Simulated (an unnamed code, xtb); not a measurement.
# C3H6BF3N2: which of two isomers lies lower

Structure X: `CNB(N)C(F)=C(F)F`, a singlet. Structure Y: `FC(F)(F)[C@@H]1CNBN1`, a singlet. Both are isolated molecules in the gas phase, relaxed with B3LYP/def2-SVP; the shapes shown needn't be the lowest conformers.

X (Å):

```yaml
atoms:
  - { symbol: C, position_ang: [0.0820, -0.2278, 2.1920] }
  - { symbol: C, position_ang: [-0.7585, 1.9308, -0.9830] }
  - { symbol: C, position_ang: [-0.5755, 2.2849, -2.2613] }
  - { symbol: B, position_ang: [0.0132, 0.8334, -0.1463] }
  - { symbol: F, position_ang: [-1.7422, 2.6044, -0.3253] }
  - { symbol: F, position_ang: [-1.2536, 3.2088, -2.9078] }
  - { symbol: F, position_ang: [0.3392, 1.7282, -3.0442] }
  - { symbol: N, position_ang: [-0.4214, 0.6863, 1.1932] }
  - { symbol: N, position_ang: [1.0595, 0.0763, -0.7259] }
  - { symbol: H, position_ang: [1.1286, -0.4993, 1.9793] }
  - { symbol: H, position_ang: [0.0734, 0.2306, 3.1953] }
  - { symbol: H, position_ang: [-0.4962, -1.1708, 2.2557] }
  - { symbol: H, position_ang: [-1.2159, 1.2444, 1.4838] }
  - { symbol: H, position_ang: [1.5487, -0.6607, -0.2362] }
  - { symbol: H, position_ang: [1.3799, 0.2188, -1.6734] }
```

Y (Å):

| atom | x (Å) | y (Å) | z (Å) |
| --- | --- | --- | --- |
| C | 0.0322 | 2.4509 | 2.7716 |
| C | 0.7032 | 1.0845 | 2.6307 |
| C | 1.5680 | 0.9821 | 1.3379 |
| B | -0.2438 | -0.5425 | 1.1910 |
| F | -0.7856 | 2.4678 | 3.8424 |
| F | 0.9509 | 3.4193 | 2.9496 |
| F | -0.7019 | 2.7824 | 1.6997 |
| N | 0.8283 | 0.0563 | 0.4909 |
| N | -0.2714 | 0.0195 | 2.4998 |
| H | 1.3296 | 0.9851 | 3.5356 |
| H | 2.5763 | 0.6038 | 1.5881 |
| H | 1.7048 | 1.9732 | 0.8720 |
| H | 1.1791 | -0.1637 | -0.4298 |
| H | -0.9888 | -1.3870 | 0.7715 |
| H | -0.9574 | -0.1077 | 3.2302 |

Quicker runs give these differences E(Y) − E(X): GFN2-xTB −33.2 kcal/mol; HF/STO-3G −36.5 kcal/mol (at GFN2-xTB geometries); r2SCAN-D4/def2-SVP −25.2 kcal/mol (at GFN2-xTB geometries).

Question: Estimate E(Y) − E(X) at the level CCSD(T)/def2-SVP + ΔMP2/def2-TZVPP.

Answer: Calculated at CCSD(T)/def2-SVP + ΔMP2/def2-TZVPP: E(Y) − E(X) = −23.0 kcal/mol, so structure Y lies lower.

How the difference moves with the method:

```json
{"level": "GFN2-xTB", "geometry": "GFN2-xTB", "E(Y) − E(X) (kcal/mol)": "−33.2", "departure from the last row (kcal/mol)": "−10.2", "job, with rough time for the two": "optimisation"}
{"level": "HF/STO-3G", "geometry": "GFN2-xTB", "E(Y) − E(X) (kcal/mol)": "−36.5", "departure from the last row (kcal/mol)": "−13.5", "job, with rough time for the two": "single point, 0.42 s"}
{"level": "r2SCAN-D4/def2-SVP", "geometry": "GFN2-xTB", "E(Y) − E(X) (kcal/mol)": "−25.2", "departure from the last row (kcal/mol)": "−2.2", "job, with rough time for the two": "single point, 4.4 s"}
{"level": "B3LYP/def2-SVP", "geometry": "B3LYP/def2-SVP", "E(Y) − E(X) (kcal/mol)": "−20.8", "departure from the last row (kcal/mol)": "+2.2", "job, with rough time for the two": "optimisation, 83 s"}
{"level": "HF/def2-SVP", "geometry": "B3LYP/def2-SVP", "E(Y) − E(X) (kcal/mol)": "−28.4", "departure from the last row (kcal/mol)": "−5.4", "job, with rough time for the two": "part of the CCSD(T) run"}
{"level": "MP2/def2-SVP", "geometry": "B3LYP/def2-SVP", "E(Y) − E(X) (kcal/mol)": "−29.7", "departure from the last row (kcal/mol)": "−6.7", "job, with rough time for the two": "part of the CCSD(T) run"}
{"level": "CCSD(T)/def2-SVP", "geometry": "B3LYP/def2-SVP", "E(Y) − E(X) (kcal/mol)": "−28.1", "departure from the last row (kcal/mol)": "−5.1", "job, with rough time for the two": "single point"}
{"level": "CCSD(T)/def2-SVP + ΔMP2/def2-TZVPP", "geometry": "B3LYP/def2-SVP", "E(Y) − E(X) (kcal/mol)": "−23.0", "departure from the last row (kcal/mol)": "", "job, with rough time for the two": "single point, 2.7 min"}
```

As drawn, Y has 2 C–C, 1 C–N, 1 B–H in place of 1 C–B, 1 C=C, 1 N–H. Structure X has no ring, Y a 5-membered ring.

The levels shown agree on the order. The largest departure from CCSD(T)/def2-SVP + ΔMP2/def2-TZVPP is that of HF/STO-3G, 13.5 kcal/mol. The last row adds to CCSD(T) the change of the MP2 difference between the two basis sets, here +5.1 kcal/mol, a large step that makes the value less sure.

With thermal terms from frequencies at re-optimised GFN2-xTB minima (ideal gas, soft modes damped towards free rotors, one conformer each, 298.15 K, 1 atm): on the last row, ΔE + ΔZPE = −22.2, ΔH = −23.5, ΔG = −20.6 kcal/mol.

The correlated steps freeze 9 core orbitals. Mirror images aren't counted in ΔG. Codes used: unnamed code, xtb 6.7.1; the last row on 4 threads of Arm Neoverse V1 on a shared host.

Wall-clock times with 15 atoms in the input: unnamed code (10 runs), 0.2 to 68 s each. They ran on 4 threads of Arm Neoverse V1. Each time covers all that its run computed. The machines were shared, so the times are rough. The unnamed code was a development build.
